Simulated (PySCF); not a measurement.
## Run record: C21H42Cl14Si14

The script drives PySCF SCF with an in-house response code with single-precision fitted integrals, so total energies wander by about 1e-6 Eh between cycles (the fitting error itself is about 1e-3 Eh and cancels in differences); atoms count from 0. Kgrid is the grid level of the response kernel; vcut the energy (Eh) above which virtual orbitals leave the response; delta the states run by ΔSCF (the anion only where the lumo is low enough to bind); pop asks for populations, which are stored and not printed; grid is the SCF grid level (2 if not given).

The basis has no diffuse functions, so the polarisability comes out too low.

Job and coordinates (Å):

```
{"job": {"kind": "uv", "basis": "def2-SVP", "grid": 1, "kgrid": 0, "vcut": null, "nstates": 6, "ntriplets": 2, "tda": false, "delta": ["ip_vertical"], "pop": true, "xc": "PBE"}, "charge": 0, "multiplicity": 1}
Si     0.161937     0.082055    -4.772453
Si    -0.558025    -2.571933    -2.722588
Si    -3.382000    -1.002565    -1.658639
Si    -2.086173     1.858970    -2.799717
Si     0.617692     3.381008    -1.669918
Si     2.629814     0.925175    -2.626991
Si     2.519981    -2.242516    -1.561424
Si     2.431974    -2.507569     1.693530
Si    -0.687280    -2.662128     2.814736
Si    -3.344420    -0.998388     1.652249
Si     0.927415     3.223954     1.564936
Si     2.736462     0.675168     2.664241
Si     0.138972     0.090668     4.776499
Si    -1.883380     1.872861     2.683226
C     -1.262093     1.319622    -4.433750
H     -2.081550     0.961429    -5.060800
H     -0.939443     2.250766    -4.905399
C     -0.214892    -1.756694    -4.406857
H      0.631892    -2.303195    -4.827081
H     -1.059238    -2.013703    -5.048585
C      1.952856     0.634265    -4.379076
H      2.099602     1.565609    -4.928079
H      2.604198    -0.089035    -4.871020
C     -2.397763    -2.551162    -2.193235
H     -2.490078    -3.283203    -1.391076
H     -2.944565    -2.989118    -3.029022
C      0.632497    -2.022413    -1.342430
H      0.358804    -2.592670    -0.458924
H      0.437447    -0.986423    -1.096398
C     -2.306866     0.553495    -1.426663
H     -1.339575     0.219957    -1.071045
H     -2.748002     1.097130    -0.594213
C     -4.281156    -1.325172     0.008022
H     -4.614049    -2.363548     0.013252
H     -5.196991    -0.733804     0.019653
C     -1.253438     3.406544    -2.043523
H     -1.793166     3.663183    -1.132729
H     -1.440206     4.237592    -2.722746
C      1.223943     1.574774    -1.527269
H      0.368201     0.940124    -1.724568
H      1.504647     1.408284    -0.493358
C      0.984978     4.292313    -0.025009
H      0.278887     5.115636     0.075537
H      1.966666     4.759153    -0.091164
C      3.465593    -0.609384    -1.855585
H      3.905106    -0.297860    -0.908340
H      4.318087    -0.851150    -2.490449
C      3.197560    -3.072300     0.029994
H      4.274521    -2.911535     0.068612
H      3.070838    -4.151255    -0.054091
C      0.866586    -3.523449     2.098925
H      1.154064    -4.294816     2.812411
H      0.559522    -4.070636     1.208572
C      1.970110    -0.661562     1.551039
H      0.900592    -0.610719     1.712947
H      2.144516    -0.365565     0.521806
C     -1.585584    -1.704470     1.428238
H     -1.653015    -2.404866     0.597711
H     -0.959548    -0.895601     1.071818
C     -0.299889    -1.745642     4.444009
H      0.512083    -2.314022     4.902900
H     -1.161981    -1.930850     5.088547
C     -3.399244     0.859084     2.101357
H     -4.146261     0.965642     2.888288
H     -3.824779     1.391394     1.251030
C     -0.510456     1.976985     1.371362
H     -0.078304     0.992322     1.252070
H     -0.997716     2.204353     0.427915
C      2.620990     2.375239     1.800511
H      3.247914     3.065337     2.365317
H      3.105117     2.289988     0.828139
C      1.922822     0.673105     4.385303
H      1.997634     1.689642     4.774917
H      2.567904     0.075892     5.031972
C     -1.250527     1.352781     4.400509
H     -0.936841     2.273874     4.895413
H     -2.120034     1.013916     4.966167
Cl     0.198649     0.087609    -6.838406
Cl    -0.219219    -4.578032    -2.960802
Cl    -4.792582    -0.719666    -3.094450
Cl    -3.959342     2.506767    -3.289331
Cl     1.501985     4.340810    -3.225733
Cl     4.125007     2.310860    -2.666874
Cl     2.941939    -3.413133    -3.167956
Cl     3.736606    -2.848030     3.209914
Cl    -1.904494    -4.225398     3.311169
Cl    -4.334253    -1.951503     3.149740
Cl     0.676851     4.401307     3.200676
Cl     4.736648     0.335408     2.839105
Cl     0.161294     0.116317     6.843596
Cl    -2.647738     3.764440     2.829410
```

Command:

```bash
OMP_NUM_THREADS=8 python large_run.py task.json out
```

**Question.** What does the program print?

**Answer.** 
```
start: PBE on a coarse grid of 86916 points
cycle   1  E = -11310.0111616064  dE =  5.021e+00  |g| = 1.927e+00  |ddm| = 1.102e+01
cycle   2  E = -11309.1008449935  dE =  9.103e-01  |g| = 2.593e+00  |ddm| = 5.567e+00
cycle   3  E = -11310.9829436031  dE = -1.882e+00  |g| = 2.027e-01  |ddm| = 3.300e+00
cycle   4  E = -11310.9919787269  dE = -9.035e-03  |g| = 9.700e-02  |ddm| = 4.188e-01
cycle   5  E = -11310.9943183677  dE = -2.340e-03  |g| = 3.461e-02  |ddm| = 1.713e-01
cycle   6  E = -11310.9946475352  dE = -3.292e-04  |g| = 5.371e-03  |ddm| = 5.055e-02
final grid: 343357 points
cycle   7  E = -11312.6685056838  dE = -5.684e-04  |g| = 3.465e-02  |ddm| = 2.840e-01
cycle   8  E = -11312.6680800791  dE =  4.256e-04  |g| = 5.257e-02  |ddm| = 1.081e-01
cycle   9  E = -11312.6688294283  dE = -7.493e-04  |g| = 5.614e-03  |ddm| = 6.646e-02
cycle  10  E = -11312.6688430489  dE = -1.362e-05  |g| = 1.136e-03  |ddm| = 1.010e-02
cycle  11  E = -11312.6688468261  dE = -3.777e-06  |g| = 5.188e-04  |ddm| = 2.380e-03
cycle  12  E = -11312.6688402125  dE =  6.614e-06  |g| = 1.909e-04  |ddm| = 9.917e-04
cycle  13  E = -11312.6688377092  dE =  2.503e-06  |g| = 4.553e-05  |ddm| = 3.374e-04
converged SCF energy = -11312.6688377092

Static polarisability (au): isotropic 636.608, principal 607.730 619.677 682.417

Singlet excitations
state   eV       nm        f      main configurations
  1   5.5430    223.7   0.00004   H->L 1.00
  2   5.6091    221.0   0.00012   H-1->L 0.98
  3   5.6324    220.1   0.00143   H-2->L 0.98
  4   5.6520    219.4   0.00013   H->L+1 0.98
  5   5.7011    217.5   0.00004   H-3->L 0.95
  6   5.7176    216.8   0.00067   H-1->L+1 0.96

Triplet excitations (Tamm-Dancoff, eV): 5.5219 5.5830
```

The run took 78 s of wall time on 8 threads of AMD EPYC 9R45 96-Core (shared host), peak memory 6.7 GiB.
